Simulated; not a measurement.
A set of 12 reactions (group exchange), with CCSD(T)/CBS values in kJ/mol:

| reaction | ΔE |
| --- | --- |
| `[AlH2][Se][SiH3]` + `N[SiH3]` → `N[SiH2][Se][SiH3]` + `[AlH3]` | 57.4 |
| `N[Si@H](Cl)[Si@@H](N)F` + `C=C[SiH](N)Cl` → `N[Si@H](Cl)/C=C\[Si@@H](N)Cl` + `N[SiH2]F` | -13.5 |
| `C[Se][SnH3]` + `[SiH3][SiH3]` → `[SiH3][SiH2][SnH3]` + `C[SeH]` | 41.3 |
| `N[SiH](N)O` + `[F][GaH][Cl]` → `N[SiH](N)[Ga]([F])[Cl]` + H₂O | 87.2 |
| `[NH2][Ge][O][SiH3]` + `FB1CS1` → `FB1SC1[SiH3]` + `[NH2][Ge][OH]` | 98.3 |
| `F[CH2][Al]1[CH2][CH]1F` + `C=CCO` → `[OH][Al]1[CH2][CH]1F` + `C=CCCF` | -218.2 |
| `C=NP[SiH3]` + `FC[SiH2]F` → `F[SiH2]P[SiH3]` + `C=NCF` | -55.9 |
| `C[Se][SnH3]` + `O[SiH3]` → `C[Se][SiH2]O` + `[SnH4]` | 12.0 |
| `C[Si](O)(F)[TeH]` + `N=C[SiH3]` → `N=C([SiH3])[TeH]` + `C[SiH](O)F` | 71.7 |
| `[CH3][GaH][CH2]S` + `C=O` → `[CH3][GaH][CH]=O` + CH₃SH | 25.8 |
| `CC([SeH])[TeH]` + `CC` → `CC[TeH]` + `CC[SeH]` | 2.6 |
| `CS[SiH2][AlH][NH2]` + `CC[SiH3]` → `C[CH]([SiH3])[AlH][NH2]` + `CS[SiH3]` | 3.5 |

Program: an electronic-structure code. Geometries: PBE0-D4/def2-TZVP. ΔE: electronic, gas phase. CCSD(T)/CBS is the MP2 limit (def2-TZVPP, def2-QZVPP) plus CCSD(T) − MP2 in def2-TZVPP, frozen cores. This one scheme is used for every species. DFT in def2-TZVPP. B3LYP here is the variant with VWN-RPA as its local correlation; programs differ in this. def2 core potentials past Kr. For Ga, Ge, Se, Sn, Te outer-core shells are correlated without core-valence functions, which leaves a few kJ/mol of doubt a bond. Scalar relativity is left out up to krypton. Each species was taken in one conformer, which may not be the lowest. Close contacts that the SMILES don't draw, and that count in the energies: S···Ga 2.67 Å in `[CH3][GaH][CH2]S`.

**Question.** Give the mean, mean absolute and largest difference (level minus CCSD(T)/CBS, kJ/mol) for: r2SCAN-D4, PBE0-D4, B3LYP-D4, ωB97X-V, ωB97M-V, B2PLYP, PBE, r2SCAN, PBE0, HF/def2-TZVPP, MP2/def2-TZVPP, SCS-MP2/def2-TZVPP, MP2/CBS(def2), CCSD/CBS(def2). (Estimate.)

**Answer.** The calculation gave: 
| level | mean | mean absolute | largest |
| --- | --- | --- | --- |
| r2SCAN-D4 | -1.1 | 3.4 | -9.3 |
| PBE0-D4 | -1.4 | 7.1 | 14.2 |
| B3LYP-D4 | -0.5 | 4.6 | 10.9 |
| ωB97X-V | -0.3 | 4.3 | -9.3 |
| ωB97M-V | -0.9 | 4.5 | -8.6 |
| B2PLYP | 0.6 | 3.9 | -9.5 |
| PBE | -1.1 | 10.1 | 23.9 |
| r2SCAN | -0.7 | 4.0 | -8.9 |
| PBE0 | -0.3 | 7.7 | 15.4 |
| HF/def2-TZVPP | 5.1 | 11.3 | 32.9 |
| MP2/def2-TZVPP | -1.4 | 5.0 | -10.1 |
| SCS-MP2/def2-TZVPP | -0.1 | 4.4 | 13.6 |
| MP2/CBS(def2) | -0.4 | 4.1 | -10.1 |
| CCSD/CBS(def2) | 0.7 | 2.0 | 3.9 |

The largest T1 diagnostic in the set is 0.015, for `C=O` (customary mark 0.02).

CCSD(T)/CBS is a level of theory with its own doubt, and the functionals carry their triple-zeta basis error, so these figures describe this set and don't rank the functionals.

Wall times of runs on species here (3 to 16 atoms): PBE0-D4/def2-TZVPP single point (47 runs), 0.2 to 19 s each on 2 to 4 threads, plus one NVIDIA H100 GPU for 3 of the runs; B97M-V/def2-TZVPP single point (39 runs), 0.55 to 35 s each on 2 to 4 threads, plus one NVIDIA H100 GPU for 2 of the runs; MP2/def2-QZVPP single point (40 runs), 4.3 s to 1.9 min each on 2 to 4 threads, plus one NVIDIA H100 GPU for 3 of the runs; PBE0-D4/def2-TZVP vibrational analysis (39 runs), 0.8 s to 5.7 min each on 2 to 4 threads, plus one NVIDIA H100 GPU for 2 of the runs. They ran on various AMD EPYC, Arm Neoverse and Intel Xeon processors (where recorded). Some hosts and some GPUs were shared, and the program was a development build.
